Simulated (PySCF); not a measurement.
Compound: C4H11N3Si2.
Bonds: C1–Si2, Si2–C3, Si2–N4, N4–N5 (aromatic), N5–N6 (aromatic), N6–C7 (aromatic), C7–C8 (aromatic), C8–Si9, N4–C8 (aromatic). Hydrogens: H10, H11, H12 on C1; H13 on Si2; H14, H15, H16 on C3; H17 on C7; H18, H19, H20 on Si9.

NICS = −σ at a ghost point: NICS(0) at the centroid of the ring atoms, NICS(1) 1 Å to either side along the normal of their mean plane, zz for the tensor component along that normal. Level: GIAO PBE0/pcSseg-1 (PySCF, non-relativistic, gas phase) on the GFN2-xTB geometry, one conformer.

Ring bond lengths (Å), with Mayer bond orders in brackets: N4–N5 1.340 (1.17), N5–N6 1.275 (1.49), N6–C7 1.344 (1.36), C7–C8 1.384 (1.44), C8–N4 1.361 (1.10).

Q: What do the NICS probes read (ppm)?

A: 
| ring | type | NICS(0) | NICS(1), two faces | NICS(1)zz, two faces | rms pucker (Å) | centre to ring atoms, mean (Å) |
| --- | --- | --- | --- | --- | --- | --- |
| N4–N5–N6–C7–C8 | 5-membered ring with 3 N; formal bonds all aromatic | -12.8 | -13.8 / -13.9 | -35.0 / -35.2 | 0.00 | 1.14 |

Q: What do they say, and how far can they be read as aromaticity?

A: 
- N4–N5–N6–C7–C8: mean NICS(1)zz -35.1 ppm, shielded. For a flat ring without four-coordinate atoms the NICS criterion counts such a value as aromatic.

Q: What does the geometric index give? HOMA = 1 − mean of α(R − Ropt)² over the ring bonds, with Krygowski's 1993 parameters (CC: Ropt 1.388 Å, α 257.7 Å⁻²; CN: Ropt 1.334 Å, α 93.52 Å⁻²; NN: Ropt 1.309 Å, α 130.33 Å⁻²).

A: 
- N4–N5–N6–C7–C8: HOMA 0.93; the largest term is that of N5–N6, α(R − Ropt)² = 0.15. The geometric and the magnetic index point the same way.

Q: Give the inner angles of the rings and the Hirshfeld charges of the ring atoms.

A: 
- N4–N5–N6–C7–C8: N4 109.3° (-0.058 e), N5 109.6° (-0.063 e), N6 108.8° (-0.140 e), C7 108.8° (-0.041 e), C8 103.5° (-0.079 e); sum 540.0° against 540° for a flat convex ring.

Conformer computed: `[CH3:1][SiH:2]([CH3:3])[n:4]1[n:5][n:6][cH:7][c:8]1[SiH3:9]`: C1–Si2–N4–N5 41°.

Time and hardware: the PBE0/pcSseg-1 NMR shielding run behind this (20 atoms in its input) took 1.9 min on one thread (processor not recorded).
